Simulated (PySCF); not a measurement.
B(OH)2(OSiH3) (BH₅O₃Si), SMILES OB(O)O[SiH3]. Atoms are numbered in the order given.

```xyz
10

B      0.0461    -0.9557     0.0000
O      0.8299    -2.0716     0.0000
H      0.3525    -2.9035     0.0000
O     -1.3260    -0.9600     0.0000
H     -1.7457    -1.8228     0.0000
O      0.6736     0.2507     0.0000
Si     0.0155     1.7854     0.0000
H     -0.8165     2.0084    -1.2190
H     -0.8165     2.0084     1.2190
H      1.1584     2.7396     0.0000
```

Geometry optimised at PBE0-D3(BJ)/def2-SVP. The values are those of a single conformer.

Level of theory: r2SCAN/def2-TZVP (PySCF).

ESP charges are fitted to the potential on shells at 1.4 to 2.0 van der Waals radii. Atomic charges (e):

```csv
atom,IAO,Mulliken,meta-Löwdin,ESP fit
B1,0.64,0.44,0.58,0.69
O2,-0.57,(withheld),-0.53,-0.67
H3,0.37,(withheld),0.35,0.41
O4,-0.59,(withheld),-0.55,-0.66
H5,0.37,(withheld),0.35,0.41
O6,-0.67,-0.41,-0.62,-0.32
Si7,0.89,(withheld),0.76,0.35
H8,-0.15,-0.05,-0.11,-0.06
H9,-0.15,-0.05,-0.11,-0.06
H10,-0.14,-0.05,-0.11,-0.07
```

Some entries are withheld; supply them. (An estimate is asked for; the answer gives what the named calculation found.)


- O2, Mulliken: -0.42
- H3, Mulliken: 0.30
- O4, Mulliken: -0.44
- H5, Mulliken: 0.31
- Si7, Mulliken: 0.37

Give the Mayer and Wiberg (Löwdin basis) orders of the bonds. (An estimate is asked for; the answer gives what the named calculation found.)


```csv
bond,Mayer,Wiberg
B1–O2,1.30,1.98
O2–H3,0.88,0.96
B1–O4,1.26,1.94
O4–H5,0.88,0.96
B1–O6,1.19,1.84
O6–Si7,1.11,1.42
Si7–H8,0.94,0.96
Si7–H9,0.94,0.96
Si7–H10,0.95,0.97
```
